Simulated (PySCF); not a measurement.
## Structure revision by computed shifts

A compound C$_{6}$H$_{12}$O gives the data below (simulated from a calculation) and was assigned the structure `C/C=C(/C)COC`.

$^{13}$C{$^{1}$H} NMR (computed): δ 153.0 (CH), 123.4 (CH), 58.7 (CH3), 25.5 (CH3, 2C), 25.3 (CH).

$^{1}$H NMR (300 MHz, computed): δ 5.71 (d, J = 7.6 Hz, 1H), 4.17 (dd, J = 11.5, 7.6 Hz, 1H), 3.49 (s, 3H), 2.69 (d of sept, J = 11.5, 7.5 Hz, 1H), 0.92 (d, J = 7.5 Hz, 6H).

- coordinates at the PBE0-D3(BJ)/def2-SVP level
- NMR shieldings at CAM-B3LYP/pcSseg-1/GIAO
- J couplings at B3LYP/pcJ-1 (without the spin–dipole term)
- code: PySCF 2.14
- non-relativistic Hamiltonian, one conformer, in vacuum, one averaged value for each set of equivalent atoms

Chemical shifts δ = σref − σ; $^{1}$H and $^{13}$C against TMS, all at this level.

(1) Compare with the shifts computed for the proposed structure, pairing carbons in order of shift.

(2) Which isomer fits?

Answers

(1) Structure with atom numbers: `[CH3:1]/[CH:2]=[C:3](/[CH3:4])[CH2:5][O:6][CH3:7]` (H(Xn): hydrogen on atom n).

| atom | computed for proposal | given list | difference |
| --- | --- | --- | --- |
| C3 | 144.3 | 153.0 | -8.7 |
| C2 | 135.4 | 123.4 | +12.0 |
| C5 | 69.9 | 58.7 | +11.2 |
| C7 | 55.6 | 25.5 | +30.1 |
| C4 | 23.0 | 25.5 | -2.5 |
| C1 | 15.0 | 25.3 | -10.3 |

The rms difference is 15.1 ppm and the largest +30.1 ppm at C7 (methyl carbon bonded to O). The proposal also would give 6 carbon signals, not 5. The carbon types in order of shift don't match either: C, CH, CH2, CH3, CH3, CH3 for the proposal against CH, CH, CH3, CH3, CH3, CH in the data. The proposal doesn't fit.

(2) SMILES CO/C=C\C(C)C.

1. Carbon types of the structure: 3 × CH, 3 × CH3, which accounts for all hydrogens.
2. δC 153.0: alkene carbon bearing oxygen; an sp2 carbon further deshielded by the attached heteroatom.
3. δC 123.4: β carbon of an enol-ether or enamine type C=C.
4. δH 5.71: hydrogen on an alkene carbon bearing oxygen; attached to an sp2 carbon and in the plane of the double bond.
5. δH 4.17: hydrogen on a β carbon of an enol-ether or enamine type C=C; lone-pair donation from O or N shields it, upfield of ordinary alkene protons.
6. The protons at 5.71 and 4.17 share a coupling of 7.6 Hz (vicinal, cis across C=C).
7. The protons at 2.69 and 0.92 share a coupling of 7.5 Hz (vicinal).

The shifts were computed for this structure.

Multiplet labels drop couplings under 1 Hz and merge nearly equal ones. Unscaled 3J(H,H) at this level run about 10 % above measured values. Shifts are as computed, not scaled to solution data. Of 1211 compounds with measured shifts, 218 miss one by over three times the rms of a fit or turn the order of signals round; such compounds aren't used in these exercises. Couplings across =CH–CH2 type bonds come from one rotamer and its mirror image, and can be 1–2 Hz further off. 3J across rotatable bonds or in flexible rings reflects this conformer alone.

Wall-clock times with 19 atoms in the input: CAM-B3LYP/pcSseg-1 NMR shielding (2 runs), 28 s each; B3LYP/pcJ-1 indirect spin-spin coupling, 86 s. They ran on one thread (processor not recorded). This isn't a like-for-like benchmark.
